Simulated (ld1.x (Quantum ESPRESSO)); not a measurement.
## u(r) = r·R(r): atom against pseudo-atom (astatine)

Columns: radius, all-electron u(r) and pseudo u(r) of the 6p shell (level -18.68 eV) of astatine in the configuration [Xe] 4f14 5d10 6s2 6p3.5; PBE, scalar-relativistic, ultrasoft scheme, ld1.x (Quantum ESPRESSO) 7.5.

```json
{"r (bohr)": "0.113", "all-electron": "-0.1624", "pseudo": "0.0053"}
{"r (bohr)": "0.225", "all-electron": "0.1219", "pseudo": "0.0209"}
{"r (bohr)": "0.338", "all-electron": "0.2158", "pseudo": "0.0467"}
{"r (bohr)": "0.450", "all-electron": "-0.0135", "pseudo": "0.0813"}
{"r (bohr)": "0.563", "all-electron": "-0.2524", "pseudo": "0.1245"}
{"r (bohr)": "0.675", "all-electron": "-0.3624", "pseudo": "0.1742"}
{"r (bohr)": "0.788", "all-electron": "-0.3426", "pseudo": "0.2300"}
{"r (bohr)": "0.900", "all-electron": "-0.2350", "pseudo": "0.2892"}
{"r (bohr)": "1.013", "all-electron": "-0.0812", "pseudo": "0.3512"}
{"r (bohr)": "1.125", "all-electron": "0.0835", "pseudo": "0.4134"}
{"r (bohr)": "1.238", "all-electron": "0.2416", "pseudo": "0.4750"}
{"r (bohr)": "1.350", "all-electron": "0.3796", "pseudo": "0.5333"}
{"r (bohr)": "1.463", "all-electron": "0.4953", "pseudo": "0.5878"}
{"r (bohr)": "1.575", "all-electron": "0.5860", "pseudo": "0.6360"}
{"r (bohr)": "1.688", "all-electron": "0.6543", "pseudo": "0.6772"}
{"r (bohr)": "1.800", "all-electron": "0.7016", "pseudo": "0.7097"}
{"r (bohr)": "1.913", "all-electron": "0.7312", "pseudo": "0.7329"}
{"r (bohr)": "2.025", "all-electron": "0.7454", "pseudo": "0.7455"}
{"r (bohr)": "2.138", "all-electron": "0.7470", "pseudo": "0.7470"}
{"r (bohr)": "2.250", "all-electron": "0.7383", "pseudo": "0.7383"}
{"r (bohr)": "2.363", "all-electron": "0.7214", "pseudo": "0.7214"}
{"r (bohr)": "2.475", "all-electron": "0.6984", "pseudo": "0.6984"}
{"r (bohr)": "2.588", "all-electron": "0.6705", "pseudo": "0.6705"}
{"r (bohr)": "2.700", "all-electron": "0.6395", "pseudo": "0.6395"}
{"r (bohr)": "2.813", "all-electron": "0.6060", "pseudo": "0.6060"}
{"r (bohr)": "2.925", "all-electron": "0.5716", "pseudo": "0.5716"}
```

(1) How many radial nodes do the two functions have?

(2) At about which radius was the pseudo-wave matched?

(3) Where does each function peak?

(4) Is the pseudo-wave norm-conserving?

Results:

(1) The all-electron 6p function has n − l − 1 = 4 (the table is too coarse to show those close to the nucleus); the pseudo-wave has 0, since the states of the same l below it are removed with the core.

(2) 2.10 bohr, where the columns begin to agree (steps of 0.11 bohr).

(3) Outermost all-electron maximum near 2.14 bohr, pseudo maximum near 2.14 bohr (to the table’s step).

(4) No, it belongs to an ultrasoft set: the norm inside the radius is not constrained, and the difference is carried by the augmentation charge.

Run time: the run behind this took 1.9 s of wall time on one thread (processor not recorded).
